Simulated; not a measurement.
Reactions of C3H10OSn (`CC[O][SnH2][CH3]`).

Calculated with an electronic-structure code (gas phase, PBE0-D4/def2-TZVP geometries, no zero-point term in ΔE). CCSD(T)/CBS adds triple-zeta CCSD(T) − MP2 to the extrapolated MP2 energy (def2 sets, frozen cores). This one scheme is used for every species. DFT in def2-TZVPP. def2 core potentials past Kr. For Se, Sn outer-core shells are correlated without core-valence functions, which leaves a few kJ/mol of doubt a bond. Scalar relativity is left out up to krypton. One conformer a species, not always the lowest.

```tsv
reaction	PBE-D4 (kJ/mol)	B2PLYP (kJ/mol)	r2SCAN-D4 (kJ/mol)
`CC[O][SnH2][CH3]` + H₂Se → `[CH3][SnH2][SeH]` + ethanol	-63	-58	-60
`CC[O][SnH2][CH3]` + `[OH][Al]1[CH2][NH]1` → `C[O][Al]1[CH2][NH]1` + `CC[O][SnH3]`	89	89	90
`CC[O][SnH2][CH3]` + `[CH3][AlH2]` → `[CH3][SnH2][CH2][AlH2]` + ethanol	21	30	27
`CC[O][SnH2][CH3]` + `CCl` → `[CH3][SnH2][CH2]Cl` + ethanol	42	50	49
`CC[O][SnH2][CH3]` + `OC#C[SiH3]` → `COC#C[SiH3]` + `CC[O][SnH3]`	68	67	68
```

Give the CCSD(T)/CBS values in the same order. (Best estimate.)

Computed: -60, 100, 22, 46, 77 kJ/mol.

Largest T1 diagnostic: 0.013, for `OC#C[SiH3]`.

Wall-clock times of runs on species here: PBE0-D4/def2-TZVP vibrational analysis (9 runs), 4.5 s to 2.9 min each. They ran on 2 to 4 threads of various AMD EPYC and Arm Neoverse processors (where recorded). Some shared hosts; development build.
